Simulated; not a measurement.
One change: `CC(Cl)BS` becomes `C=CC(C)Cl`.

PBE0-D4/def2-TZVP geometries, multiplicity 1. Each molecule was computed in one conformer, which needn't be the lowest.

```
                                        property  `CC(Cl)BS`
            HOMO–LUMO gap (PBE0/def2-TZVPP) / eV        6.80
               LUMO energy (PBE/def2-TZVPP) / eV       -2.19
           LUMO energy (ωB97M-V/def2-TZVPP) / eV        0.74
           HOMO energy (ωB97M-V/def2-TZVPP) / eV      -10.25
              HOMO energy (PBE0/def2-TZVPP) / eV       -8.05
size of the dipole moment (B3LYP/def2-TZVPP) / D        2.20
```

Problem. What does the change do to each property? (Estimate.)

Solution. The calculation gave: 
```csv
property,`C=CC(C)Cl`,shift
HOMO–LUMO gap (PBE0/def2-TZVPP) / eV,7.47,0.67
LUMO energy (PBE/def2-TZVPP) / eV,-1.38,0.81
LUMO energy (ωB97M-V/def2-TZVPP) / eV,1.78,1.04
HOMO energy (ωB97M-V/def2-TZVPP) / eV,-10.05,0.20
HOMO energy (PBE0/def2-TZVPP) / eV,-7.81,0.24
size of the dipole moment (B3LYP/def2-TZVPP) / D,2.01,-0.19
```

With PBE0 the HOMO rises by 0.24 eV and the LUMO rises by 0.91 eV, so the gap widens by about 0.67 eV. PBE moves the HOMO by 0.14 eV and ωB97M-V by 0.20 eV. Dipoles are sizes alone; their direction can turn.

B3LYP here is the variant with VWN-RPA as its local correlation; programs differ in this.

Positive LUMOs are unbound, so they and the gaps depend on the basis.

Wall-clock times of runs on species here (11 to 12 atoms): PBE0-D4/def2-TZVPP single point (2 runs), 2.6 to 3.2 s each; wB97M-V/def2-TZVPP single point (2 runs), 8.5 to 11 s each; B97M-V/def2-TZVPP single point, 10 s; PBE0-D4/def2-TZVP relaxation (2 runs), 30 s each; PBE0-D4/def2-TZVP vibrational analysis, 2.8 min. They ran on 4 threads of Arm Neoverse V1 or Intel Xeon Platinum 8375C. The hosts were shared, so the times are rough. The program was a development build.
